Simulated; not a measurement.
Computed with an electronic-structure code on PBE0-D4/def2-TZVP structures; ΔE is electronic, products minus reactants. CCSD(T)/CBS adds triple-zeta CCSD(T) − MP2 to the extrapolated MP2 energy (def2 sets, frozen cores). Functionals use def2-TZVPP. B3LYP here is the variant with VWN-RPA as its local correlation; programs differ in this. For Ge, Se outer-core shells are correlated without core-valence functions, which leaves a few kJ/mol of doubt a bond. Scalar relativity is left out up to krypton. Each species was taken in one conformer, which may not be the lowest.

Reaction (substitution at a C–O bond): `C[O][GeH]([CH3])[SeH]` + `CC(=N)O` → `C/N=C(\C)O` + `[CH3][GeH]([OH])[SeH]`

Is it downhill or uphill in electronic energy at CCSD(T)/CBS, and by how much? (Estimate.)

Computed: Downhill: ΔE = -5.9 kcal/mol.

What do these levels give: PBE-D4, PBE0-D4, B3LYP-D4, PBE, r2SCAN, PBE0, HF/def2-TZVPP, SCS-MP2/def2-TZVPP, MP2/def2-QZVPP, SCS-MP2/def2-QZVPP, MP2/CBS(def2), CCSD/CBS(def2)? (Estimate.)

The program gave: PBE-D4 -6.2, PBE0-D4 -6.1, B3LYP-D4 -5.1, PBE -6.5, r2SCAN -6.0, PBE0 -6.4, HF/def2-TZVPP -3.8, SCS-MP2/def2-TZVPP -5.7, MP2/def2-QZVPP -6.8, SCS-MP2/def2-QZVPP -6.0, MP2/CBS(def2) -7.0, CCSD/CBS(def2) -5.7 kcal/mol.

Largest T1 diagnostic among the species: 0.013.

In def2-TZVPP, CCSD(T) changes the Hartree–Fock value by −1.6 kcal/mol (the triples alone add −0.2 kcal/mol) and MP2 changes it by −2.7 kcal/mol.

Wall times of runs on species here (9 to 13 atoms): PBE-D4/def2-TZVPP single point (4 runs), 1.6 to 12 s each on 2 to 4 threads, plus one NVIDIA H100 GPU for one of the runs; PBE0-D4/def2-TZVP vibrational analysis (2 runs), 94 s to 1.7 min each on 2 to 4 threads. They ran on various AMD EPYC, Arm Neoverse and Intel Xeon processors. The hosts and some GPUs were shared with other jobs. The program was a development build.
